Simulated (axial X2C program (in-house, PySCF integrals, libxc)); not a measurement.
# MdO⁻: the levels of the configuration f13 s1

Computed with an in-house all-electron X2C program for linear molecules (integrals from PySCF): two-component X2C with atomic mean-field Coulomb and Gaunt terms, basis Md dyall-v3z, O dyall-av3z (cores contracted in-house). Orbitals come from Hartree–Fock averaged over the configuration Md f13 s1; CI then distributes these electrons over the f, s shells of Md. The speed of light was multiplied by 100, so these are model numbers.

R = 1.973 Å (near the minimum of the configuration average).

Active spinors (ω > 0):

```tsv
shell	ω	ε (eV)	character
f	5/2	-15.49	100% Md f
f	7/2	-15.49	100% Md f
f	3/2	-15.38	100% Md f
f	5/2	-15.38	100% Md f
f	1/2	-14.51	95% Md f, 3% O p
f	3/2	-14.51	95% Md f, 3% O p
f	1/2	-12.55	81% Md f, 10% O p, 5% Md d
s	1/2	1.73	64% Md s, 34% Md p
```

Lowest levels of this model:

```tsv
Ω	energy (cm⁻¹)	g∥	configuration
0	0	0.00	100% f13 s1
1	0	4.00	100% f13 s1
0	101	0.00	99% f13 s1
2	3743	6.00	100% f13 s1
1	3743	2.00	100% f13 s1
0	3743	0.00	100% f13 s1
0	3743	0.00	100% f13 s1
1	3906	2.00	100% f13 s1
3	6100	8.00	100% f13 s1
2	6100	4.00	100% f13 s1
1	6101	0.00	100% f13 s1
2	6206	4.00	100% f13 s1
4	7191	10.00	100% f13 s1
3	7192	6.00	100% f13 s1
2	7193	2.00	100% f13 s1
3	7255	6.00	100% f13 s1
```

g∥ is the magnitude of 2⟨Lz + ge Sz⟩ for the +Ω component.

This point took 1.5 s on 1 thread of AMD EPYC 9R45 96-Core Processor (Zen 5) (shared host).

Dynamic correlation is missing, so gaps between terms are too wide and other configurations may lie lower; the lowest level listed is that of this model, not necessarily the ground state. At most 4 roots were kept for each Ω > 0 (twice that for Ω = 0) within 2.2 eV of the lowest, so higher up levels can be missing between those listed; levels with Ω > 0 are doubly degenerate and listed once, Ω = 0 levels singly. Some active spinors are only partly of the character that their shell is named for, so the shell names and counts are nominal. For an anion, levels above electron detachment are held by the basis set.
